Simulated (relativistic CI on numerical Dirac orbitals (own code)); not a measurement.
Calculated at this level of theory: Dirac-Coulomb-Breit CI, orbitals from a KLI potential per configuration, model QED (radiative potential, 1s self-energy scaled to tabulated hydrogen-like ionisation energies), unscaled Slater integrals (own radial code, finite nucleus).

The strongest absorption lines from the ground level of an ion, among the configurations computed and to levels below about 139 eV (vacuum wavelength in nm, gf): 8.8930 (0.72), 9.0164 (3.3), 9.0482 (8.7), 9.1087 (2.3), 9.1126 (6.1), 9.1414 (7.6), 9.4472 (0.56), 10.266 (0.57).

Which ion is it?
A. Th XX
B. Rn XVI
C. Th XXII
D. Th XVIII

A. Th XX has 71 electrons and the ground level 5s²5p⁶5d³ ⁴F3/2; the strongest line goes to 5s²5p⁶5d²5f ²F°5/2. The pattern of lines fixes the number of electrons, and along that sequence the line energies rise steadily with the charge (about as its square where n changes within one kind of shell, about linearly where n is kept but much faster in heavy ions where fine structure, which grows about as Z⁴, sets the gap, and irregularly where shells cross), which fixes Z. Configurations outside the model, such as inner-shell arrays, can give stronger lines. At this charge energies of transitions that change n are usually good to better than 1 %, and those within a shell (Δn = 0) to a few per cent. Terms inside the open d or f shell come out 10 to 20 % too wide with unscaled integrals.

LS names give the leading component of a level, which can be under half, so a name can repeat, a term be missing and a line seem to break the LS rules.

The run behind this needed 2.8 s of wall time on one thread of Arm Neoverse V2. The host was shared, so the time is rough.
